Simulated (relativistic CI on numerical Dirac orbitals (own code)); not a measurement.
**Ions with 64 electrons, At XXII to Lr XL**

Calculated at this level of theory: Dirac-Coulomb-Breit CI, separate exchange-only KLI orbitals for each configuration, model QED, unscaled Slater integrals (own radial code, finite nucleus).

Configuration list (outside the closed core [Kr] 4d10): 4f¹⁴5s²5p², 4f¹³5s²5p³, 4f¹⁴5s5p³, 4f¹⁴5s²5p5d, 4f¹⁰5s²5p⁶, 4f⁹5s²5p⁶6s, 4f¹⁴5s5p²5d. Double excitations out of closed p, d and f shells are left out; levels of such configurations are missing from the list, as are those of other unlisted configurations, and high levels can miss mixing partners.

Energies above each ion's lowest level, in eV. Levels are followed by their leading LS label, which can pass from one level to another where the coupling changes.

| Ion | 4f¹⁴5s²5p² ³P0 | 4f¹⁴5s²5p² ³P1 | 4f¹⁴5s²5p² ¹D2 | 4f¹⁴5s²5p² ³P2 | 4f¹⁴5s²5p² ¹S0 |
| --- | --- | --- | --- | --- | --- |
| At XXII | 0 | 35.552 | 38.016 | 75.984 | 82.224 |
| Rn XXIII | 0 | 39.036 | 41.562 | 83.075 | 89.433 |
| Fr XXIV | 0 | 42.761 | 45.349 | 90.646 | 97.12 |
| Ra XXV | 0 | 46.738 | 49.386 | 98.72 | 105.31 |
| Ac XXVI | 0 | 50.981 | 53.688 | 107.32 | 114.03 |
| Th XXVII | ? | ? | ? | ? | ? |
| Pa XXVIII | 0 | 60.318 | 63.14 | 126.23 | 133.16 |
| Cm XXXIII | 0 | 89.36 | 92.449 | 184.86 | 192.37 |
| Bk XXXIV | 0 | 96.288 | 99.427 | 198.82 | 206.44 |
| Cf XXXV | 0 | 103.64 | 106.82 | 213.62 | 221.36 |
| Es XXXVI | 0 | 111.43 | 114.66 | 229.31 | 237.15 |
| Fm XXXVII | 0 | 119.68 | 122.96 | 245.92 | 253.87 |
| Md XXXVIII | 0 | 128.43 | 131.75 | 263.51 | 271.58 |
| No XXXIX | 0 | 137.69 | 141.06 | 282.14 | 290.32 |
| Lr XL | 0 | 147.5 | 150.91 | 301.85 | 310.14 |

(1) Fill in the row of Th XXVII.

The lowest level keeps the configuration 4f¹⁴5s²5p² and J = 0 throughout.

Between Z = 100 and 103 the energy of 4f¹⁴5s²5p² ³P1 follows a local power law Z^7.1. For orientation: electrostatic splittings inside a shell grow about linearly with the screened charge, excitations that change n as its square, and fine structure as its fourth power; written in Z itself the exponents are larger, since the screened charge grows faster in proportion.

Results:

(1) 4f¹⁴5s²5p² ³P0 0, 4f¹⁴5s²5p² ³P1 55.502, 4f¹⁴5s²5p² ¹D2 58.266, 4f¹⁴5s²5p² ³P2 116.48, 4f¹⁴5s²5p² ¹S0 123.3 (eV).

Run times: 15 timed runs behind this took 0.96 to 1.1 s of wall time each (median 0.99 s), on one thread of AMD EPYC 7R43 (Zen 3). The hosts were shared with other jobs, which can slow a run.
